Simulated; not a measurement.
`N/C=N/BF`. The species carries charge 0 and has multiplicity 1.

```xyz
9

N     1.6928   -0.5361    0.1499
C     0.4995    0.0651    0.1526
N    -0.5466   -0.4706   -0.3576
B    -1.7445    0.2812   -0.2859
F    -2.8665   -0.2222   -0.7912
H     1.7748   -1.4470   -0.2708
H     2.5015   -0.1024    0.5540
H     0.5081    1.0549    0.6327
H    -1.8192    1.3771    0.2162
```

Task: List the harmonic frequencies (cm⁻¹, unscaled) at PBE0-D4/def2-TZVP. (Best estimate.)

Result: Computed: 126, 201, 202, 339, 465, 566, 681, 910, 1025, 1047, 1105, 1192, 1324, 1367, 1443, 1623, 1728, 2540, 3023, 3611, 3755.

Task: Is this a minimum?

Result: Yes, all 21 modes are real.

Task: Give the ideal-gas thermochemistry at 298.15 K and 1 bar (rigid rotor, harmonic oscillator; point group Cs, symmetry number 1).

Result: Zero-point energy 169.1 kJ/mol; H(298) − E = 186.7 kJ/mol; entropy 311.1 J/(mol·K), of which translation 162.5, rotation 104.5, vibration 44.1; G(298) − E = 93.9 kJ/mol.

Wall-clock times of runs on this molecule (9 atoms): PBE0-D4/def2-TZVP relaxation, 29 s; PBE0-D4/def2-TZVP vibrational analysis, 2.6 min. They ran on 2 threads of Arm Neoverse V1. The hosts were shared, and the program was a development build.
